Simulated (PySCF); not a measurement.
Stepwise substitution at one centre (Al CH3-OH). Gas-phase values, no solvent. One relaxed conformer stands for each flexible species; it need not be the lowest. Strings in code marks are SMILES.

The HOMO–LUMO gap from two functionals at the same geometries (r2SCAN-D4/def2-TZVP), both in PySCF: PBE-D3(BJ)/def2-TZVP and r2SCAN-D4/def2-TZVP. 

| species | PBE-D3(BJ)/def2-TZVP (eV) |
|---|---|
| 0 of 3 CH3 replaced by OH | 5.14 |
| 1 of 3 CH3 replaced by OH | 5.63 |
| 2 of 3 CH3 replaced by OH (`[OH][Al]([OH])[CH3]` (O–Al–O–H torsion -1°, O–Al–O–H torsion 1°)) | 6.21 |
| 3 of 3 CH3 replaced by OH (`[OH][Al]([OH])[OH]`) | 5.98 |

Question: What does r2SCAN-D4/def2-TZVP give for each?

Answer: 
- 0 of 3 CH3 replaced by OH: 5.77
- 1 of 3 CH3 replaced by OH: 6.29
- 2 of 3 CH3 replaced by OH (`[OH][Al]([OH])[CH3]` (O–Al–O–H torsion -1°, O–Al–O–H torsion 1°)): 7.13
- 3 of 3 CH3 replaced by OH (`[OH][Al]([OH])[OH]`): 6.91
Over these rows, drawn at random from the members with no instability flagged (it was tested for open shells, ions and some series alone), PBE minus r2SCAN-D4: mean -0.78 eV, from -0.93 eV to -0.63 eV.
